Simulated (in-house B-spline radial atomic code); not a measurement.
# Ionising Es¹⁹⁺ with different functionals

Computed with a radial B-spline atomic code at the basis-set limit: scalar-relativistic (spin-free X2C) Hamiltonian, Fermi nucleus of rms radius 5.85048 fm, spin-polarised at highest spin, spherical fractional occupations for the functionals, the average over the highest-spin determinants for Hartree-Fock. The ionisation energy is the difference of two self-consistent energies, [Xe] 4f14 5d10 6s2 → [Xe] 4f14 5d10 6s1, without Breit or QED terms; ε is the level of the shell that loses the electron (its least bound occupied spin orbital). There is no spin-orbit coupling in this Hamiltonian.

| method | rung | ΔSCF (eV) | -ε(6s) (eV) |
| --- | --- | --- | --- |
| Hartree-Fock | Hartree-Fock | 399.02 | 399.36 |
| BP86 | GGA | 403.92 | 393.78 |
| PBE | GGA | 403.97 | 393.64 |
| RPBE | GGA | 403.67 | 393.32 |
| M06-L | meta-GGA | 400.70 | 391.31 |
| PBE0 | global hybrid | 403.05 | 395.41 |
| B97-1 | global hybrid | 403.35 | 395.11 |

Q: How do they compare with the NIST value?

A: NIST lists 398 eV ± 4 (tabulated theory, ground level to ground level). Errors run from +1.02 to +5.97 eV; all lie within about twice that uncertainty, so the table can't rank the methods. Hartree-Fock also lacks correlation.

Time and hardware: 7 timed runs behind this needed 0.23 to 2.6 s of wall time each (median 0.35 s), on one thread (processor not recorded).
